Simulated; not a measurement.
The numbers below are computed, except where a source is named.
Problem. Ionisation of the curium ion Cm3+, [Rn] 5f7, to [Rn] 5f6 as the strength of local exchange is varied. Code: a radial shooting solver on a logarithmic mesh with Libxc functionals. Model: Dirac Kohn-Sham, Slater X-alpha exchange (alpha = 2/3 is LDA exchange), no correlation, spin-unpolarised, spherical densities, finite nucleus; open shells fill j = l - 1/2 first; Fermi nuclear charge, rms radius 5.8153 fm.

| alpha | E(Cm3+) (hartree) | exchange (hartree) | IE (eV) | -e of the level emptied (eV) | <r> of it (bohr) |
|---|---|---|---|---|---|
| 0.626 | -31282.5429 | -461.2907 | 34.538 | 27.157 (5f7/2) | 1.243 |
| 0.667 | -31312.7702 | -491.9905 | 35.576 | 28.113 (5f7/2) | 1.231 |
| 0.738 | -31365.1859 | -545.2945 | 37.413 | 29.812 (5f7/2) | 1.212 |
| 0.898 | -31483.6346 | -666.0705 | 41.733 | 33.837 (5f7/2) | 1.173 |
| 0.916 | -31496.9886 | -679.7144 | 42.234 | 34.306 (5f7/2) | 1.169 |
| 0.941 | -31515.5453 | -698.6834 | 42.936 | 34.963 (5f7/2) | 1.163 |
| x | -31305.3949 | -484.4972 | 35.321 | 27.878 (5f7/2) | 1.234 |

Which alpha was used in the last row?

Solution. alpha = 0.657. NIST Atomic Spectra Database: 37.7 +/- 0.4 eV (semi-empirical). The Delta-SCF value meets it near alpha = 0.75. Spin polarisation and multiplet splitting are left out, so open shells lie too high by an amount that depends on their filling.

Beside tabulated values, note that spin-unpolarised runs miss the spin-polarisation part of the exchange energy of open shells.

Run times: 14 timed runs behind this needed 0.2 to 0.21 s of wall time each (median 0.2 s), on one thread (processor not recorded).
